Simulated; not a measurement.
Values are calculated unless marked as measured or tabulated.
Species: Np68+. Configuration: [Ar] 3d7. Code: a radial shooting solver on a logarithmic mesh with Libxc functionals. Model: non-relativistic Kohn-Sham, LB94 model potential, spin-polarised, spherical densities, point nucleus; open shells are filled with parallel spins first (spin-orbit coupling, left out, can overturn this in heavy ions); relativity is left out, which matters for an element this heavy.

Radial electron density D(r) = 4 pi r^2 rho(r):

```
   r/bohr * D(r) (the largest magnitude, 159, reaches the edge; | marks zero)
 0.001237 |  *
  0.00156 |    *
 0.001983 |      *
 0.002521 |         *
 0.003179 |             *
 0.004042 |                  *
 0.005097 |                        *
 0.006479 |                               *
 0.008237 |                                     *
  0.01039 |                                        *
  0.01321 |                                        *
  0.01665 |                                       *
  0.02117 |                                     *
  0.02691 |                                        *
  0.03394 |                                               *
  0.04315 |                                                      *
  0.05485 |                                                     *
  0.06917 |                                             *
  0.08794 |                                      *
   0.1109 |                                        *
    0.141 |                                        *
   0.1792 |                           *
    0.226 |          *
   0.2873 | *
   0.3653 *
   0.4606 *
   0.5856 *
```

D(r) has 3 maxima, at r = 0.0121, 0.0483, 0.127 bohr, and minima at 0.0212, 0.0930 bohr, inside which lie 1.94, 11.67 electrons.

The calculation behind this needed 0.23 s on one thread (processor not recorded).
